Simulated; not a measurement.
Ideal-gas functions of `CO[Si](F)F` radical at 298.15 K and 1 bar, from a frequency run at PBE0-D4/def2-TZVP.

Molar mass 97.12 g/mol, point group C1 (symmetry number 1), electronic degeneracy 2, moments of inertia 72.276, 163.817, 220.58 u Å². Harmonic wavenumbers (cm⁻¹, unscaled): 62, 69, 149, 274, 329, 395, 758, 890, 942, 1155, 1182, 1212, 1482, 1496, 1500, 3042, 3114, 3143.

Use S(trans) = R[1.5 ln M + 2.5 ln T − 1.1517]; rotational temperatures θ = 24.2544 K / I; S(rot) = R[ln(√π/σ · √(T³/θAθBθC)) + 1.5]; for each mode x = 1.438777 ν̃/T, S = R[x/(eˣ − 1) − ln(1 − e⁻ˣ)] and H = RT x/(eˣ − 1); 1 cm⁻¹ = 0.0119627 kJ/mol; R = 8.31446 J/(mol·K).

Problem. By hand: the entropy, in J/(mol·K).

Solution. Translation 165.9. Rotation: θ = 0.3356, 0.1481, 0.11 K, giving 109.9. Vibration, mode by mode: 18.38, 17.50, 11.23, 6.57, 5.29, 4.11, 1.02, 0.61, 0.49, 0.21, 0.19, 0.16, 0.05, 0.05, 0.05, 0.00, 0.00, 0.00, in all 65.9. Electronic 5.8. Sum 347.5 J/(mol·K).

Problem. By hand: H − E and G − E in kJ/mol, counted from the electronic energy.

Solution. Zero-point energy ½ × 21194 × 0.0119627 = 126.8; thermal vibration 9.6; translation, rotation and pV give 4 RT = 9.9. H − E = 146.3 kJ/mol, and G − E = 146.3 − 298.15 × 347.5/1000 = 42.7 kJ/mol.

Vibration gives 19 % of the entropy, 47.1 J/(mol·K) of it from the modes under 150 cm⁻¹: soft modes count most, and the harmonic formula is weakest for them. The sum counts one conformer and one mirror image; others add a mixing term.

Wall-clock times of runs on this molecule (8 atoms): PBE0-D4/def2-TZVP relaxation, 33 s; PBE0-D4/def2-TZVP vibrational analysis, 75 s. They ran on 4 threads of AMD EPYC 7B13. The hosts were shared with other jobs. The program was a development build.
